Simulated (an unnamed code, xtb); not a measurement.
One start relaxed at several levels (xtb for GFN2-xTB, else the unnamed code in def2-TZVP; the unnamed code runs restricted): BH3(HNMe2) (intended: bonds 3 B–H, 1 B–N, 6 C–H, 2 C–N, 1 H–N), bond C5-H8 stretched by 1.4 A.

```xyz
14

B     -0.1085     1.6002    -0.2477
H      0.8931     2.0291    -0.7367
H     -1.0032     1.5066    -1.0302
H     -0.4169     2.1884     0.7432
C      0.8063    -0.7363    -0.8340
N      0.2486     0.0701     0.2423
C     -0.9067    -0.5791     0.8473
H      1.3907    -3.0335    -0.0575
H      0.0718    -0.8049    -1.6344
H      1.6954    -0.2501    -1.2289
H      0.9606     0.2120     0.9540
H     -0.6594    -1.5751     1.2270
H     -1.6893    -0.6654     0.0956
H     -1.2828     0.0375     1.6600
```
Charge 0, spin multiplicity 1.

Bonds are judged by distance (1.2 times the sum of covalent radii, 1.32 for bridging hydrogen, 1.5 where pieces are held stiffly; atoms across a flat four-ring of two O, N, S or halogen bridges, and doubly bridged s-block atoms, are not joined).

| level | first stationary point | lowering from it (kcal/mol) | final structure | point group | B–N bonds (Å) | C–N bonds (Å) | B–H bonds (Å) | lowest mode (cm⁻¹) | rough cost (core-s, shared machine) |
|---|---|---|---|---|---|---|---|---|---|
| GFN2-xTB | minimum | 0.0 | same bonds | Cs | 1.645 | 1.457 | 1.191 to 1.193 | 184 | - |
| PBE | minimum | 0.0 | same bonds | Cs | 1.636 | 1.483 | 1.220 to 1.221 | 179 | 500 |
| PBE0 | minimum | 0.0 | same bonds | Cs | 1.625 | 1.469 | 1.214 to 1.215 | 181 | 800 |
